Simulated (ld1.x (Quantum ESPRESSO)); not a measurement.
**Pseudopotential generation for Fr (Z = 87): PAW, LDA (PZ), scalar-relativistic.**

```
Element                 : francium (Fr)
Generator               : ld1.x (Quantum ESPRESSO) 7.5
Type                    : PAW
Functional              : LDA (PZ)
Relativity              : scalar-relativistic
Frozen core             : [Xe] 4f14 5d10
Valence charge          : 9
Reference configuration : 6s2 6p6 6d0 7s1 7p0
Partial waves           : 6s (bound): rcut 3.05, rcutus 3.40 bohr; 7s (bound): rcut 3.05, rcutus 3.40 bohr; 6p (bound): rcut 3.55, rcutus 4.75 bohr; 7p (bound, empty): rcut 3.55, rcutus 4.75 bohr; 6d (bound, empty): rcut 4.25, rcutus 4.70 bohr; 6d channel at 2.5 Ry: rcut 4.25, rcutus 4.70 bohr
Local potential         : all-electron potential smoothed inside 2.55 bohr (lloc = -1)
Core correction         : Bessel-smoothed model core, default radius (core density twice the valence density)
Augmentation charge     : PSQ, inside the norm-conserving radii
```

All-electron outer shells of the reference configuration (LDA (PZ), scalar-relativistic, ld1.x):

| shell | level (eV) | outermost node (bohr) | outermost maximum (bohr) |
| --- | --- | --- | --- |
| 5p | -143.56 | 0.44 | 0.79 |
| 5d | -57.70 | 0.47 | 0.91 |
| 6s | -28.70 | 0.88 | 1.58 |
| 6p | -12.34 | 1.01 | 1.93 |
| 7s | -2.34 | 2.12 | 4.52 |
| 7p | -0.65 | 2.80 | 6.83 |
| 6d | -0.31 | 1.29 | 4.36 |

Is the overlap operator S = 1 + Σ q|β⟩⟨β| positive definite (Bessel basis up to 400 Ry)?

No: its lowest eigenvalue is -0.881, in the p channel, so the generalised eigenproblem breaks down once the basis is large enough.

Its largest configuration-test error is -31 meV (6s2 6p6 6d0 7s0 7p0). Test run stopped at test 5 of 9 (negative rho).

The ghost test of this file was not conclusive. Its overlap operator is not positive definite in a basis up to 400 Ry (lowest eigenvalue p -0.88), so the file is unfit for use: the generalised eigenproblem breaks down once the basis is large enough, and its test numbers describe a broken file.

Run time: the calculation behind this took 4.8 s (wall time) on one thread (processor not recorded).
